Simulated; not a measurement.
Species: Rf V. Configuration: [Rn] 5f14. Calculated with a radial shooting solver on a logarithmic mesh with Libxc functionals: Dirac Kohn-Sham, LDA (Slater exchange, Perdew-Wang correlation), spin-unpolarised, spherical densities, point nucleus.

Radial electron density D(r) = 4 pi r^2 rho(r):

```
   r/bohr * D(r) (the largest magnitude, 207, reaches the edge; | marks zero)
 0.001154 |              *
 0.001343 |                *
 0.001551 |                   *
 0.001792 |                      *
 0.002069 |                         *
 0.002409 |                             *
 0.002782 |                                *
 0.003213 |                                   *
  0.00371 |                                       *
 0.004319 |                                          *
 0.004988 |                                            *
 0.005761 |                                             *
 0.006653 |                                              *
 0.007746 |                                             *
 0.008945 |                                            *
  0.01033 |                                          *
  0.01193 |                                        *
  0.01378 |                                       *
  0.01604 |                                       *
  0.01853 |                                         *
  0.02139 |                                            *
  0.02471 |                                                *
  0.02876 |                                                    *
  0.03322 |                                                      *
  0.03836 |                                                      *
  0.04431 |                                                   *
  0.05158 |                                              *
  0.05957 |                                            *
  0.06879 |                                             *
  0.07945 |                                                 *
  0.09249 |                                                      *
   0.1068 |                                                     *
   0.1234 |                                                *
   0.1425 |                                         *
   0.1659 |                                    *
   0.1915 |                                     *
   0.2212 |                                        *
   0.2555 |                                        *
    0.295 |                                  *
   0.3435 |                        *
   0.3967 |                 *
   0.4581 |               *
   0.5291 |               *
   0.6159 |              *
   0.7113 |            *
   0.8215 |          *
   0.9487 |       *
    1.104 |     *
    1.276 |   *
    1.473 |  *
    1.701 | *
    1.981 |*
    2.287 *
    2.642 *
    3.051 *
    3.552 *
    4.102 *
    4.737 *
```

D(r) has 5 maxima, at r = 0.00676, 0.0349, 0.0994, 0.238, 0.542 bohr, and minima at 0.0150, 0.0615, 0.173, 0.488 bohr, inside which lie 2.16, 10.74, 30.31, 63.96 electrons.

Timing: the calculation behind this needed 0.21 s (wall time) on one thread (processor not recorded).
